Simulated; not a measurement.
Values are calculated unless marked as measured or tabulated.
All-electron atom: Pa+ in [Rn] 5f1 6d1 7s2 (not the ground configuration). Level of theory: Dirac Kohn-Sham, PBE, spin-unpolarised, spherical densities, finite nucleus; open shells are shared between the two j in proportion to 2j + 1; Fermi nuclear charge, rms radius 5.6995 fm (a radial shooting solver on a logarithmic mesh with Libxc functionals). Some entries of the table are withheld. Estimate them.

orbital      occ.  eigenvalue (hartree)  <r^2> (bohr^2)
1s1/2           2             -4139.460       0.0002703
2s1/2           2             -770.2933        0.003988
2p1/2           2             -743.2307             (1)
2p3/2           4             -610.0182             (2)
3s1/2           2             -194.0273         0.02579
3p1/2           2                   (3)         0.02317
3p3/2           4                   (4)         0.02931
3d3/2           4                   (5)             (6)
3d5/2           6                   (7)             (8)
4s1/2           2             -49.38455          0.1200
4p1/2           2             -43.75844          0.1198
4p3/2           4             -35.82617          0.1476
4d3/2           4             -26.77030          0.1476
4d5/2           6             -25.30655          0.1566
4f5/2           6             -13.41914          0.1518
4f7/2           8             -13.04178          0.1563
5s1/2           2             -11.20395          0.5211
5p1/2           2              -9.03601          0.5680
5p3/2           4              -7.18755          0.7000
5d3/2           4              -3.99742          0.8961
5d5/2           6              -3.72318          0.9533
6s1/2           2                   (9)           2.490
6p1/2           2              -1.40558           3.099
6p3/2           4              -1.08654           3.968
5f5/2    0.428571                  (10)           2.542
5f7/2    0.571429                  (11)           2.678
7s1/2           2              -0.37793           14.86
6d3/2         0.4              -0.37069           8.523
6d5/2         0.6              -0.34564           9.276

Answer. 
(1) 2p1/2 <r^2> (bohr^2): 0.002751
(2) 2p3/2 <r^2> (bohr^2): 0.003918
(3) 3p1/2 eigenvalue (hartree): -181.5663
(4) 3p3/2 eigenvalue (hartree): -150.9658
(5) 3d3/2 eigenvalue (hartree): -130.8846
(6) 3d3/2 <r^2> (bohr^2): 0.02203
(7) 3d5/2 eigenvalue (hartree): -124.6384
(8) 3d5/2 <r^2> (bohr^2): 0.02367
(9) 6s1/2 eigenvalue (hartree): -2.04089
(10) 5f5/2 eigenvalue (hartree): -0.47513
(11) 5f7/2 eigenvalue (hartree): -0.44573

Cost: the calculation behind this took 0.3 s (wall time) on one thread (processor not recorded).
